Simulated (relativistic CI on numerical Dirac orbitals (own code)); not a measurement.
Radial Dirac CI calculation of Db²⁺.

Command:

```sh
python run_levels.py task.json out
```

Input:

```
atom Db  Z=105  charge=2  electrons=103
nucleus A=268  rms_radius_fm=5.9599
hamiltonian dirac-coulomb  breit=on  qed=on  c_scale=1
orbitals kli  potential=per-configuration
slater_scale 1
correlation none
mixing on
grid step=0.0125 r_max=107.9
scf mixing=0.4 start=green max_iterations=150 tolerance=0.0001 node_fill=0.05
configurations
  [Rn] 5f14 6d2 7s
  [Rn] 5f14 6d 7s2
  [Rn] 5f14 6d3
end
```

Output:

```
SCF 1: [Rn] 5f14 6d2 7s
 iter      energy (Ha)   residual   last orbital (Ha)
    1    -39631.908841   3.17e+00     -1.54263
    2    -39691.597708   1.30e+00     -0.99139
    3    -39696.344467   5.06e-01     -0.92018
    4    -39697.177132   2.21e-01     -0.92991
    5    -39697.288965   2.72e-02     -0.91995
    6    -39697.301398   4.33e-03     -0.92200
    7    -39697.302137   2.68e-03     -0.92278
    8    -39697.302998   9.44e-04     -0.92329
    9    -39697.302844   1.10e-04     -0.92321
   10    -39697.302822   6.00e-06     -0.92319
SCF 2: [Rn] 5f14 6d 7s2
 iter      energy (Ha)   residual   last orbital (Ha)
    1    -39633.097889   3.14e+00     -1.54263
    2    -39691.595254   1.30e+00     -1.00492
    3    -39696.374829   5.13e-01     -0.95341
    4    -39697.224359   2.12e-01     -0.96980
    5    -39697.328306   2.68e-02     -0.96666
    6    -39697.333657   9.01e-03     -0.96764
    7    -39697.336879   1.63e-03     -0.96898
    8    -39697.337249   7.78e-04     -0.96933
    9    -39697.337379   3.80e-04     -0.96961
   10    -39697.337300   6.76e-06     -0.96960
SCF 3: [Rn] 5f14 6d3
 iter      energy (Ha)   residual   last orbital (Ha)
    1    -39630.637538   3.18e+00     -2.08265
    2    -39691.530953   1.30e+00     -1.00117
    3    -39696.278697   4.97e-01     -0.80299
    4    -39697.146705   1.98e-01     -0.80189
    5    -39697.227292   4.11e-02     -0.77496
    6    -39697.222974   2.51e-02     -0.76860
    7    -39697.229155   4.35e-03     -0.77248
    8    -39697.230515   1.87e-03     -0.77398
    9    -39697.230237   3.05e-04     -0.77354
   10    -39697.230174   3.25e-05     -0.77346
orbital energies (Ha): 5f5/2 -1.7324  5f7/2 -1.6119  6s -3.8649  6p1/2 -2.8146  6p3/2 -1.9724  6d3/2 -0.8775  6d5/2 -0.8235  7s -0.9232
configuration averages (Ha): Dirac-Coulomb, Breit, QED
  6d2 7s                      -39697.302822   61.733896   44.443153
  6d 7s2                      -39697.337300   61.734846   44.444807
  6d3                         -39697.230174   61.732950   44.441545
levels: no., configuration, term, J, E (cm-1), weight
   1 6d 7s2                 2D   3/2              0.0  0.40
   2 6d2 7s                 4F   5/2           4097.5  0.65
   3 6d2 7s                 4F   3/2           4213.5  0.65
   4 6d 7s2                 2D   5/2           8987.8  0.41
   5 6d2 7s                 4F   7/2           9593.8  0.97
   6 6d2 7s                 4F   9/2          14220.3  0.92
   7 6d2 7s                 4P   1/2          15106.0  0.77
   8 6d3                    4F   3/2          16807.5  0.54
   9 6d2 7s                 4P   3/2          17945.3  0.92
  10 6d3                    2P   1/2          18154.4  0.40
  11 6d3                    4F   3/2          19488.5  0.35
  12 6d2 7s                 4P   5/2          19647.2  0.61
  13 6d3                    4F   5/2          20650.3  0.43
  14 6d3                    4F   5/2          21494.0  0.50
lowest total energy -39591.226886 Ha
end: converged
```

Against the reference input this run has: SCF tolerance 0.0001. The reference run ends at -39591.226883 Ha with Breit and QED terms.

With so few configurations and no correlation the model can put configurations in the wrong order; the tabulated ground configuration is [Rn] 5f14 6d2 7s.

Run time about 0.5 s of CPU on one thread of Neoverse-V1 (shared host).
